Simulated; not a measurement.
Geometry optimisation, RKS B3LYP-D4/STO-3G.

Input:

```yaml
crystal:
  periodic: [false, false, false]
  atoms:
    - { symbol: C, position_ang: [1.4764, -1.8455, -1.0626] }
    - { symbol: C, position_ang: [1.4028, -0.2831, -1.1687] }
    - { symbol: C, position_ang: [0.882, 0.4085, 0.0973] }
    - { symbol: Si, position_ang: [-0.8387, 0.3098, 0.5131] }
    - { symbol: C, position_ang: [-1.3078, 1.1591, 2.0841] }
    - { symbol: "N", position_ang: [-1.8476, 0.9507, -0.7595] }
    - { symbol: H, position_ang: [0.4473, -2.2117, -0.9675] }
    - { symbol: H, position_ang: [1.9077, -2.208, -1.9887] }
    - { symbol: H, position_ang: [2.0316, -2.1162, -0.179] }
    - { symbol: H, position_ang: [2.4333, 0.06, -1.3423] }
    - { symbol: H, position_ang: [0.7938, 0.0245, -2.0106] }
    - { symbol: H, position_ang: [1.1822, 1.481, 0.0514] }
    - { symbol: H, position_ang: [1.4356, 0.0502, 0.9505] }
    - { symbol: H, position_ang: [-1.3498, -1.105, 0.625] }
    - { symbol: H, position_ang: [-0.7545, 0.7151, 2.9412] }
    - { symbol: H, position_ang: [-2.3692, 1.1264, 2.3568] }
    - { symbol: H, position_ang: [-1.0407, 2.2571, 2.048] }
    - { symbol: H, position_ang: [-1.693, 0.4146, -1.591] }
    - { symbol: H, position_ang: [-2.8333, 0.8081, -0.5411] }
basis:
  gaussian: { orbitals: STO-3G }
hamiltonian:
  xc: b3lyp
  dispersion: d4
relax:
  f_tol: 0.02
  max_steps: 40
scf:
  lower_state_search: "off"
```

Launched with:

```bash
$ dft run input.yaml --threads 1 --pin off --max-ram 2048MiB --backend cpu --events-out ev --progress --plain --runs-dir out
```

Q: Where does it end, and by what steps?

A: The run converged. Limits of this set-up: minimal basis. After 12 steps the energy has fallen by 0.622 eV; H14 moved furthest, 0.53 Å.

```csv
step,energy less start (eV),largest force component (eV/Å),accepted
0,0.0000,4.080,yes
1,-0.5508,1.025,yes
2,-0.6066,0.202,yes
3,-0.6101,0.040,yes
4,-0.6114,0.046,yes
5,-0.6130,0.039,yes
6,-0.6145,0.071,yes
7,-0.6161,0.088,yes
8,-0.6188,0.125,yes
9,-0.6201,0.108,yes
10,-0.6214,0.053,yes
11,-0.6220,0.028,yes
12,-0.6221,0.015,yes
```

```xyz
19
Properties=species:S:1:pos:R:3
C 1.243 -1.704 -1.262
C 1.472 -0.173 -1.100
C 1.022 0.379 0.290
Si -0.815 0.169 0.653
C -1.359 1.304 2.042
N -1.722 0.632 -0.807
H 0.173 -1.956 -1.204
H 1.623 -2.050 -2.235
H 1.767 -2.261 -0.469
H 2.546 0.039 -1.245
H 0.929 0.362 -1.900
H 1.278 1.449 0.331
H 1.612 -0.117 1.077
H -1.063 -1.205 1.065
H -0.795 1.102 2.961
H -2.424 1.176 2.272
H -1.200 2.357 1.777
H -1.570 -0.078 -1.568
H -2.756 0.571 -0.619
```

Whether the end is a true minimum wasn't checked by a vibrational analysis.

Run time: 49 s on 1 thread of Arm Neoverse V1, on a shared host, peak memory 0.12 GiB.
